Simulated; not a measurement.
Harmonic frequencies (cm⁻¹) at PBE0-D4/def2-TZVP from the program: 223, 274, 313, 329, 332, 704, 786, 828, 846, 1012, 1038, 1233, 1501, 3095, 3921.

Each molecule was computed in one conformer, which needn't be the lowest.

Which molecule is it?
A. `O[Si]1(F)C=N1`
B. `O=C1N[SiH]1F`
C. `O=C=N[SiH2]F`
D. `O[Si]1(F)CS1`

A.

Wall times of runs on species here: PBE0-D4/def2-TZVP vibrational analysis (4 runs), 85 s to 2.7 min each. They ran on 2 threads of Arm Neoverse V1 or Arm Neoverse V2 (where recorded). Some shared hosts; development build.
